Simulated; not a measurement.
All-electron atom: Fm XV in [Hg] 5f5 6p1.

Calculated with a radial shooting solver on a logarithmic mesh with Libxc functionals: Dirac Kohn-Sham, BLYP, spin-unpolarised, spherical densities, finite nucleus; open shells fill j = l - 1/2 first; Fermi nuclear charge, rms radius 5.89 fm (estimated from 0.836 A^(1/3) + 0.57 fm).

Energy parts (hartree):
part                       energy
total                 -34826.1748
kinetic                44841.8943
electron-nucleus      -91092.8532
Hartree                11976.5700
exchange-correlation    -551.7860

Orbitals (lengths in bohr, moments of r in powers of bohr; r(max) is where P^2 peaks):
orbital  occ.  eigenvalue (hartree)    r(max)       <r^4>  small-component weight
1s1/2       2             -5233.672  0.006922   1.242e-07                1.55e-01
2s1/2       2             -1017.821   0.04254  0.00001608                3.72e-02
2p1/2       2             -986.2556   0.02951   8.902e-06                3.75e-02
2p3/2       4             -771.3709   0.03955  0.00001968                3.05e-02
3s1/2       2             -270.8560    0.1207   0.0005710                1.29e-02
3p1/2       2             -256.0571    0.1110   0.0004747                1.29e-02
3p3/2       4             -205.4698    0.1307   0.0008431                1.09e-02
3d3/2       4             -182.1182   0.09982   0.0005217                1.07e-02
3d5/2       6             -172.3981    0.1049   0.0006109                1.03e-02
4s1/2       2             -79.32175    0.2675     0.01110                4.85e-03
4p1/2       2             -72.40743    0.2625     0.01102                4.76e-03
4p3/2       4             -58.64983    0.2997     0.01831                3.96e-03
4d3/2       4             -47.71551    0.2862     0.01825                3.75e-03
4d5/2       6             -45.27046    0.2965     0.02085                3.56e-03
4f5/2       6             -30.87384    0.2472     0.01925                3.22e-03
4f7/2       8             -30.19303    0.2515     0.02049                3.15e-03
5s1/2       2             -25.51412    0.5427      0.1748                1.71e-03
5p1/2       2             -22.62884    0.5529      0.1988                1.62e-03
5p3/2       4             -18.96782    0.6250      0.3232                1.33e-03
5d3/2       4             -14.67545    0.6576      0.4528                1.13e-03
5d5/2       6             -14.10628    0.6791      0.5133                1.07e-03
6s1/2       2             -10.54677     1.066       2.412                5.79e-04
6p1/2       1              -9.46644     1.119       3.008                5.27e-04
5f5/2       5              -9.13512    0.7611       1.085                7.57e-04
5f7/2       0              -9.02166    0.7725       1.144                7.38e-04
6p3/2       0              -8.46769     1.251       4.535                4.49e-04
6d3/2       0              -6.91120     1.399       7.305                3.70e-04
6d5/2       0              -6.75739     1.437       8.017                3.57e-04
7s1/2       0              -5.88364     1.927       20.38                2.62e-04

The highest occupied level is 5f5/2 at -248.58 eV. For comparison, the ionisation energy in NIST's Atomic Spectra Database is 276 eV (theoretical). In exact Kohn-Sham theory the highest level is minus the ionisation energy, but local and semilocal functionals leave it too shallow, through self-interaction and a potential that decays too fast; potentials with the right tail come closer.

Beside tabulated values, note that spin-unpolarised runs miss the spin-polarisation part of the exchange energy of open shells.

Time and hardware: the run behind this took 0.18 s of wall time on one thread (processor not recorded).
